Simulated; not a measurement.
Reaction (isomerisation): `C=C[SiH2][AsH2]` → `C1[SiH2]C[AsH]1`

Computed with an electronic-structure code on PBE0-D4/def2-TZVP structures; ΔE is electronic, products minus reactants. CCSD(T)/CBS adds triple-zeta CCSD(T) − MP2 to the extrapolated MP2 energy (def2 sets, frozen cores). DFT in def2-TZVPP. For As outer-core shells are correlated without core-valence functions, which leaves a few kJ/mol of doubt a bond. Scalar relativity is left out up to krypton. One conformer a species, not always the lowest.

`C=C[SiH2][AsH2]`:

Z-matrix (Å, degrees):
```
Si
C 1 1.857
As 1 2.369 2 113.9
H 1 1.488 2 108.8 3 -120.5
H 1 1.489 2 110.8 3 119.5
C 2 1.331 1 123.1 3 115.0
H 2 1.089 1 118.5 3 -63.5
H 3 1.523 1 91.9 2 48.7
H 3 1.523 1 92.2 2 -43.6
H 6 1.087 2 121.7 1 1.3
H 6 1.086 2 122.2 1 -178.8
```

`C1[SiH2]C[AsH]1`:

Cartesian coordinates in Å:
```
C -0.537 1.104 -0.642
Si 0.691 -0.310 -0.712
C -0.172 -1.179 0.706
As -0.988 0.577 1.245
H -0.192 2.129 -0.762
H -1.432 0.954 -1.249
H 2.035 0.161 -0.279
H 0.843 -1.048 -2.003
H 0.415 -1.669 1.481
H -0.985 -1.841 0.401
H 0.322 1.123 1.814
```

**Question.** Is it downhill or uphill in electronic energy at CCSD(T)/CBS, and by how much? (Best estimate.)

**Answer.** The calculation gave: Downhill: ΔE = -38.9 kJ/mol.

**Question.** What do these levels give: PBE0-D4, PBE, PBE0, HF/def2-TZVPP, MP2/def2-TZVPP, SCS-MP2/def2-TZVPP, CCSD/def2-TZVPP, CCSD(T)/def2-TZVPP, HF/def2-QZVPP, SCS-MP2/def2-QZVPP, MP2/CBS(def2), CCSD/CBS(def2)? (An estimate is asked.)

**Answer.** The calculation gave: PBE0-D4 -46.0, PBE -35.8, PBE0 -43.6, HF/def2-TZVPP -9.4, MP2/def2-TZVPP -56.0, SCS-MP2/def2-TZVPP -45.5, CCSD/def2-TZVPP -38.5, CCSD(T)/def2-TZVPP -40.7, HF/def2-QZVPP -9.2, SCS-MP2/def2-QZVPP -44.5, MP2/CBS(def2) -54.2, CCSD/CBS(def2) -36.6 kJ/mol.

Largest T1 diagnostic among the species: 0.012.

In def2-TZVPP, CCSD(T) changes the Hartree–Fock value by −31.3 kJ/mol (the triples alone add −2.3 kJ/mol) and MP2 changes it by −46.6 kJ/mol. The D4 term adds −5.6 kJ/mol with B3LYP and −2.4 kJ/mol with PBE0; it sums over pairs of atoms, weighted by their polarisabilities, and B3LYP, whose exchange is more repulsive, gets the larger term.

B3LYP here is the variant with VWN-RPA as its local correlation; programs differ in this.

Wall-clock times of runs on species here (11 atoms): PBE0-D4/def2-TZVPP single point (2 runs), 3.6 to 3.8 s each; MP2/def2-QZVPP single point (2 runs), 27 to 30 s each; PBE0-D4/def2-TZVP relaxation (2 runs), 27 to 31 s each; CCSD(T)/def2-TZVPP single point (2 runs), 3 to 3.2 min each. They ran on 4 threads of Arm Neoverse V1. The hosts were shared, so the times are rough. The program was a development build.
